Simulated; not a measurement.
Reaction (ligand exchange at a Ge–C bond): `B[CH2][GeH2][Cl]` + `S[SiH2]Cl` → `Cl[SiH2][S][GeH2][Cl]` + `BC`

Isolated molecules relaxed with PBE0-D4/def2-TZVP; ΔE leaves out vibrations. CCSD(T)/CBS is the MP2 limit (def2-TZVPP, def2-QZVPP) plus CCSD(T) − MP2 in def2-TZVPP, frozen cores. This one scheme is used for every species. For Ge outer-core shells are correlated without core-valence functions, which leaves a few kJ/mol of doubt a bond. Scalar relativity is left out up to krypton. Each species was taken in one conformer, which may not be the lowest.

`B[CH2][GeH2][Cl]`:

```xyz
10

B     1.178    0.263   -1.097
C     0.759   -0.136    0.324
Ge   -1.208   -0.051    0.385
Cl   -1.764   -0.608    2.397
H     1.363    1.413   -1.378
H     1.253   -0.559   -1.965
H     0.973   -1.170    0.604
H     1.065    0.551    1.115
H    -1.873   -1.070   -0.548
H    -1.746    1.368    0.164
```

`S[SiH2]Cl`:

Z-matrix (Å, degrees):
```
Si
Cl 1 2.054
S 1 2.120 2 112.9
H 1 1.478 2 108.5 3 -116.6
H 1 1.479 2 106.5 3 122.3
H 3 1.344 1 94.3 2 70.4
```

`Cl[SiH2][S][GeH2][Cl]`:

Z-matrix (Å, degrees):
```
Si
S 1 2.125
Cl 1 2.054 2 111.9
H 1 1.476 2 111.8 3 -120.0
H 1 1.478 2 105.3 3 118.1
Ge 2 2.217 1 100.6 3 54.8
Cl 6 2.152 2 110.0 1 53.2
H 6 1.529 2 111.5 1 -64.9
H 6 1.530 2 106.0 1 169.8
```

`BC`:

Cartesian coordinates in Å:
```
B 0.591 0.647 0.068
C -0.455 -0.477 -0.129
H 1.765 0.416 -0.011
H 0.254 1.757 0.370
H -0.132 -1.309 -0.757
H -0.573 -0.896 0.886
H -1.450 -0.139 -0.427
```

```
         level  ΔE (kJ/mol)
 HF/def2-TZVPP        -46.6
MP2/def2-QZVPP        -48.2
```

Question: What does CCSD(T)/CBS give? (An estimate is asked.)

Answer: Computed: -45.5 kJ/mol. The listed levels differ from it by -1.1, -2.7 kJ/mol.

Largest T1 diagnostic among the species: 0.010.

The D4 term adds −9.3 kJ/mol with B3LYP and −5.2 kJ/mol with PBE0; it sums over pairs of atoms, weighted by their polarisabilities, and B3LYP, whose exchange is more repulsive, gets the larger term.

B3LYP here is the variant with VWN-RPA as its local correlation; programs differ in this.

CCSD(T)/CBS has its own doubt, a few kJ/mol and more with outer-core shells, so smaller differences from it don't rank the levels.

Wall-clock times of runs on species here (6 to 10 atoms): PBE0-D4/def2-TZVPP single point (4 runs), 1.3 to 15 s each on 2 to 4 threads, plus one NVIDIA H100 GPU for one of the runs; CCSD(T)/def2-TZVPP single point (4 runs), 7 s to 2.6 min each on 2 to 4 threads, plus one NVIDIA H100 GPU for one of the runs; MP2/def2-QZVPP single point (3 runs), 8 to 25 s each on 2 to 4 threads, plus one NVIDIA H100 GPU for one of the runs; PBE0-D4/def2-TZVP vibrational analysis (3 runs), 38 s to 11 min each on 2 to 4 threads. They ran on AMD EPYC 7R13 or Arm Neoverse V1 (where recorded). Some hosts and some GPUs were shared, and the program was a development build.
